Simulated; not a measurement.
Here is a job for the program.
Input:
```yaml
crystal:
  periodic: [false, false, false]
  atoms:
    - {symbol: Ge, position_ang: [-0.00000000, -0.00000000, -0.04941072]}
    - {symbol: H, position_ang: [0.00000000, 0.00000000, 1.58114315]}
basis:
  gaussian:
    orbitals: 6-31G*
hamiltonian:
  xc: hf
total_charge: 1
magnetization: {spin_polarized: true, initial_magnetization: 4}
```

**Question.** Estimate the number of basis functions that HF/6-31G* run with an electronic-structure code returns for this input.

**Answer.** 37

**Question.** What total energy does HF/6-31G* give?

**Answer.** -2075.0790 Eh

**Question.** What <S^2> does HF/6-31G* give?

**Answer.** 6.002
